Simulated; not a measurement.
Np92+, 1 electrons, occupied as 1s1.

All-electron calculation, scalar-relativistic Kohn-Sham, LDA (Slater exchange, VWN5 correlation), spin-polarised, spherical densities, finite nucleus; open shells are filled with parallel spins first (spin-orbit coupling, left out, can overturn this in heavy ions); Fermi nuclear charge, rms radius 5.7436 fm. Program: a radial shooting solver on a logarithmic mesh with Libxc functionals.

Energy parts (hartree):
part                       energy
total                  -4974.0903
kinetic                 6729.5483
electron-nucleus      -11708.2715
Hartree                   36.0998
exchange-correlation     -31.4669

Orbitals (lengths in bohr, moments of r in powers of bohr):
orbital  occ.  eigenvalue (hartree)      <r^2>
1s up       1             -4948.456  0.0002489
2s up       0             -1271.780   0.003420
2p up       0             -1138.123   0.002952

The highest occupied level is 1s up at -134654 eV. The electron density at the nucleus is 3.144e+06 e/bohr^3 (large components only). The spin density at the nucleus is 3144098 e/bohr^3 (1s 3144098). For comparison, the ionisation energy in NIST's Atomic Spectra Database is 135202 eV (theoretical). In exact Kohn-Sham theory the highest level is minus the ionisation energy; the functional's error, spin-orbit coupling or QED terms that a run lacks, the filling of open shells and the uncertainty of a tabulated value can all part the two. The density falls to 0.001 e/bohr^3 at r = 0.10 bohr.

Timing: the run behind this needed 0.03 s on one thread (processor not recorded).
